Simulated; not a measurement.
Species: neutral radon. Configuration: [Rn]. Method: Dirac Kohn-Sham, PBE, spin-unpolarised, spherical densities, finite nucleus; Fermi nuclear charge, rms radius 5.6915 fm; computed with a radial shooting solver on a logarithmic mesh with Libxc functionals. Some entries of the table are withheld. Estimate them.

| orbital | occ. | eigenvalue (eV) | <r^2> (bohr^2) | <r> (bohr) |
|---|---|---|---|---|
| 1s1/2 | 2 | (1) | 0.0003154 | 0.01505 |
| 2s1/2 | 2 | -17893.99 | 0.004698 | 0.06253 |
| 2p1/2 | 2 | -17225.97 | 0.003278 | (2) |
| 2p3/2 | 4 | -14475.54 | 0.004452 | (3) |
| 3s1/2 | 2 | -4387.676 | 0.03039 | 0.1626 |
| 3p1/2 | 2 | (4) | (5) | 0.1532 |
| 3p3/2 | 4 | (6) | (7) | 0.1703 |
| 3d3/2 | 4 | -2961.153 | 0.02553 | 0.1475 |
| 3d5/2 | 6 | -2830.902 | 0.02721 | 0.1526 |
| 4s1/2 | 2 | -1045.650 | 0.1436 | 0.3565 |
| 4p1/2 | 2 | -910.6531 | 0.1446 | 0.3563 |
| 4p3/2 | 4 | -754.3032 | 0.1742 | 0.3915 |
| 4d3/2 | 4 | -534.9742 | 0.1777 | 0.3924 |
| 4d5/2 | 6 | -505.8413 | 0.1875 | 0.4034 |
| 4f5/2 | 6 | (8) | (9) | 0.4044 |
| 4f7/2 | 8 | (10) | (11) | 0.4102 |
| 5s1/2 | 2 | -200.4950 | 0.6633 | 0.7699 |
| 5p1/2 | 2 | -151.5368 | 0.7408 | 0.8116 |
| 5p3/2 | 4 | -118.8728 | 0.9022 | 0.8956 |
| 5d3/2 | 4 | -48.5841 | 1.282 | 1.058 |
| 5d5/2 | 6 | -44.1674 | 1.369 | 1.093 |
| 6s1/2 | 2 | -21.6785 | 3.936 | 1.869 |
| 6p1/2 | 2 | -10.3417 | 5.708 | 2.235 |
| 6p3/2 | 4 | -6.7906 | 7.753 | 2.596 |

Answer. 
(1) 1s1/2 eigenvalue (eV): -98355.06
(2) 2p1/2 <r> (bohr): 0.05103
(3) 2p3/2 <r> (bohr): 0.06045
(4) 3p1/2 eigenvalue (eV): -4082.373
(5) 3p1/2 <r^2> (bohr^2): 0.02747
(6) 3p3/2 eigenvalue (eV): -3460.314
(7) 3p3/2 <r^2> (bohr^2): 0.03371
(8) 4f5/2 eigenvalue (eV): -219.5762
(9) 4f5/2 <r^2> (bohr^2): 0.1937
(10) 4f7/2 eigenvalue (eV): -212.5358
(11) 4f7/2 <r^2> (bohr^2): 0.1992

Timing: the run behind this needed 0.23 s (wall time) on one thread (processor not recorded).
